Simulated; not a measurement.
Reactions of CH9BGeSi, SMILES `C[BH][GeH2][SiH3]`.

Computed with an electronic-structure code on PBE0-D4/def2-TZVP structures; ΔE is electronic, products minus reactants. CBS: MP2 limit from def2 TZ/QZ plus the TZ coupled-cluster correction, frozen cores. This one scheme is used for every species. def2 core potentials past Kr. For Br, Ge, Sn outer-core shells are correlated without core-valence functions, which leaves a few kJ/mol of doubt a bond. Scalar relativity is left out up to krypton. Each species was taken in one conformer, which may not be the lowest.

(1) Order these by ΔE at CCSD(T)/CBS, lowest first. (Best estimate.)
A. `C[BH][GeH2][SiH3]` + `[CH3][SnH2][F]` → `[BH2][GeH2][SiH3]` + `C[CH2][SnH2][F]`
B. `C[BH][GeH2][SiH3]` + `[NH2][Zn][OH]` → `[NH2][Zn][O][SiH3]` + `C[BH][GeH3]`
C. `C[BH][GeH2][SiH3]` + `OB(Cl)Cl` → `[SiH3][GeH2][B](Cl)Cl` + `CBO`
D. `C[BH][GeH2][SiH3]` + `[SiH3][SiH2]Cl` → `CB[SiH]([SiH3])Cl` + `[SiH3][GeH3]`
E. `C[BH][GeH2][SiH3]` + `NC[S][GeH3]` → `CB[S][GeH3]` + `N[CH2][GeH2][SiH3]`
F. `C[BH][GeH2][SiH3]` + `CCS` → `CBSCC` + `[SiH3][GeH3]`
G. `C[BH][GeH2][SiH3]` + `BrC(Br)Br` → `CC(Br)(Br)Br` + `[BH2][GeH2][SiH3]`
H. `C[BH][GeH2][SiH3]` + `C#CO` → `C#C[O][GeH2][SiH3]` + `BC`

Largest T1 diagnostic: 0.017, for `[NH2][Zn][OH]`.

Answers

(1) E (-1.16 eV), F (-1.06 eV), B (-0.86 eV), H (-0.36 eV), C (-0.21 eV), D (+0.09 eV), G (+0.34 eV), A (+0.65 eV).

Wall times of runs on species here: PBE0-D4/def2-TZVP vibrational analysis (17 runs), 10 s to 4 min each. They ran on 2 to 4 threads of various AMD EPYC, Arm Neoverse and Intel Xeon processors (where recorded), plus one NVIDIA H100 GPU for one of the runs. Some shared hosts and GPUs; development build.
